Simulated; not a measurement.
AlH₄NSe (`[NH2][AlH][SeH]`). Charge 0, multiplicity 1.

```xyz
7

N    -0.6470    0.2931   -1.3000
Al    0.1795    0.2950    0.2565
Se    0.4435   -1.7459    1.3336
H    -1.0168   -0.5171   -1.7694
H    -0.8150    1.1213   -1.8480
H     0.7141    1.6402    0.8825
H     1.1417   -1.0866    2.4447
```

(1) List the harmonic frequencies (cm⁻¹, unscaled) at PBE0-D4/def2-TZVP. (Best estimate.)

(2) Is this a minimum?

(3) Give the ideal-gas thermochemistry at 298.15 K and 1 bar (rigid rotor, harmonic oscillator; point group Cs, symmetry number 1).

Answers

(1) Computed: 148, 184, 330, 373, 397, 505, 516, 614, 732, 835, 1567, 1955, 2447, 3610, 3701.

(2) Yes, all 15 modes are real.

(3) Zero-point energy 107.1 kJ/mol; H(298) − E = 125.0 kJ/mol; entropy 320.1 J/(mol·K), of which translation 169.0, rotation 107.5, vibration 43.7; G(298) − E = 29.6 kJ/mol.

Wall-clock times of runs on this molecule (7 atoms): PBE0-D4/def2-TZVP relaxation, 17 s; PBE0-D4/def2-TZVP vibrational analysis, 73 s. They ran on 2 threads of Arm Neoverse V2. The hosts were shared, and the program was a development build.
